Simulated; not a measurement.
Molecular dynamics of ClH$_{5}$N$_{2}$Si

The input (input.yaml):

```yaml
crystal:
  periodic: [false, false, false]
  atoms:
    - { symbol: Si, position_ang: [0.040002, -0.059156, -0.056452] }
    - { symbol: Cl, position_ang: [-0.054723, -0.126335, 2.049018] }
    - { symbol: "N", position_ang: [1.602991, -0.021594, -0.787059] }
    - { symbol: H, position_ang: [2.233103, -0.811083, -0.637348] }
    - { symbol: H, position_ang: [2.115887, 0.8606, -0.805504] }
    - { symbol: H, position_ang: [-0.595363, 1.250555, -0.413335] }
    - { symbol: "N", position_ang: [-0.685207, -1.55609, -0.531966] }
    - { symbol: H, position_ang: [-1.463836, -1.925252, 0.012365] }
    - { symbol: H, position_ang: [-0.803553, -1.741144, -1.528519] }
basis:
  gaussian: { orbitals: "6-31G*" }
hamiltonian:
  xc: revpbe
  dispersion: d4
md:
  timestep: 0.5
  n_steps: 166
  ensemble: nvt_nose_hoover
  temperature: 700.0
  initial_velocities: maxwell_boltzmann
  seed: 502104
  nose_hoover: { tau: 3.0, chain_length: 1 }
```

Run as:

```bash
$ dft run input.yaml --threads 2 --pin off --max-ram 3072MiB --backend cpu --events-out ev --progress --plain --runs-dir out
```

It starts from a relaxed structure.

Output, in part (step lines, the closing report, with atoms numbered from 0):

```
md step     0: t =     0.00 fs  T =   700.0 K  F+E_penalty+E_count = -23459.17119039 eV  E_kin = 0.633374 eV  conserved = -23458.53781639 eV  (26 SCF iters)
[... lines left out ...]
Total energy: -23458.55762884 eV, -862.0860920783 hartree
Atom 0 at     0.081151    -0.124973    -0.075182 Å, force    -2.538704     1.000028     1.609401 eV/Å
Atom 1 at    -0.036677    -0.124537     1.988845 Å, force     0.102333    -0.091529     0.822226 eV/Å
Atom 2 at     1.626795     0.065194    -0.610402 Å, force     1.502999    -0.082506    -0.739635 eV/Å
Atom 3 at     2.310486    -0.695871    -0.479793 Å, force     0.037117     0.730109    -0.673901 eV/Å
Atom 4 at     1.646019     0.723906    -1.399364 Å, force     0.981475    -0.491789     0.124016 eV/Å
Atom 5 at    -0.648643     1.125631    -0.400978 Å, force     0.153856     0.365991    -0.352257 eV/Å
Atom 6 at    -0.808453    -1.484278    -0.501283 Å, force    -2.102424    -2.937897     0.497523 eV/Å
Atom 7 at    -1.549474    -2.044944     0.083731 Å, force     1.961765     1.590075    -1.306188 eV/Å
Atom 8 at    -0.671482    -1.908364    -1.419033 Å, force    -0.098417    -0.082481     0.018816 eV/Å
Dipole moment:     0.174151    -0.368472    -0.749213 e Å
```

The steps, from the saved trajectory:

| time (fs) | T (K) | potential energy less start (eV) | conserved less start (meV/atom) |
| --- | --- | --- | --- |
| 0 | 700 | 0.000 | 0.00 |
| 2.5 | 424 | 0.300 | 0.90 |
| 5 | 779 | 0.237 | 0.41 |
| 7.5 | 451 | 0.760 | 1.15 |
| 10 | 1137 | 0.625 | 0.07 |
| 12.5 | 581 | 1.330 | 1.59 |
| 15 | 860 | 1.240 | 1.36 |
| 17.5 | 514 | 1.554 | 1.96 |
| 20 | 1349 | 0.798 | 0.52 |
| 22.5 | 672 | 0.825 | 1.06 |
| 25 | 502 | 0.492 | 0.45 |
| 27.5 | 361 | 0.475 | 0.62 |
| 30 | 627 | 0.313 | 0.33 |
| 32.5 | 736 | 0.424 | 0.60 |
| 35 | 800 | 0.583 | 0.78 |
| 37.5 | 761 | 0.693 | 0.92 |
| 40 | 756 | 0.664 | 0.78 |
| 42.5 | 669 | 0.637 | 0.53 |
| 45 | 517 | 0.740 | 0.82 |
| 47.5 | 832 | 0.570 | 0.58 |
| 50 | 872 | 0.554 | 0.88 |
| 52.5 | 632 | 0.536 | 0.55 |
| 55 | 351 | 0.702 | 0.66 |
| 57.5 | 533 | 0.699 | 0.50 |
| 60 | 1072 | 0.689 | 0.62 |
| 62.5 | 968 | 0.946 | 1.29 |
| 65 | 587 | 1.020 | 1.19 |
| 67.5 | 653 | 0.802 | 0.80 |
| 70 | 825 | 0.518 | 0.47 |
| 72.5 | 594 | 0.534 | 0.73 |
| 75 | 508 | 0.547 | 0.75 |
| 77.5 | 656 | 0.522 | 0.88 |
| 80 | 950 | 0.412 | 0.63 |
| 82.5 | 657 | 0.581 | 0.67 |

The run went to its last step. The conserved energy stayed within 2.3 meV per atom of its start (net change 0.68 meV per atom), so the integration is sound. A run of 0.083 ps of so small a system gives no equilibrium averages.

The same pairs are bonded in the first frame and the last. Pairs count as bonded within 1.25 times the sum of covalent radii (0.12 Å more for H–H).

Last frame:

```xyz
9
Properties=species:S:1:pos:R:3
Si 0.081 -0.125 -0.075
Cl -0.037 -0.124 1.989
N 1.627 0.065 -0.610
H 2.311 -0.696 -0.480
H 1.646 0.724 -1.399
H -0.649 1.126 -0.401
N -0.808 -1.484 -0.501
H -1.550 -2.045 0.084
H -0.671 -1.908 -1.419
```

Run time: 6.3 min on 2 threads of Intel(R) Xeon(R) Platinum 8259CL CPU @ 2.50GHz (Skylake/Cascade Lake), with other jobs on the host, peak memory 0.13 GiB.
